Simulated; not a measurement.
Mo3+, 39 electrons, occupied as [Kr] 4d2.75 5d0.25 (fractional occupations, a model configuration). All-electron calculation, scalar-relativistic Kohn-Sham, PBEsol, spin-polarised, spherical densities, finite nucleus; open shells are filled with parallel spins first (spin-orbit coupling, left out, can overturn this in heavy ions); Fermi nuclear charge, rms radius 4.4091 fm. Program: a radial shooting solver on a logarithmic mesh with Libxc functionals.

X-ray form factor f0, the Fourier transform of the density (f0(0) = 39):

sin(theta)/lambda (1/angstrom)  f0 (electrons)
0.05                                    38.471
0.1                                     37.082
0.15                                    35.172
0.2                                     32.985
0.25                                    30.714
0.3                                     28.521
0.4                                     24.733
0.5                                     21.828
0.6                                     19.572
0.8                                     15.988
1                                       12.940
1.25                                     9.890
1.5                                      7.831
2                                        5.805

Timing: the run behind this took 0.21 s of wall time on one thread (processor not recorded).
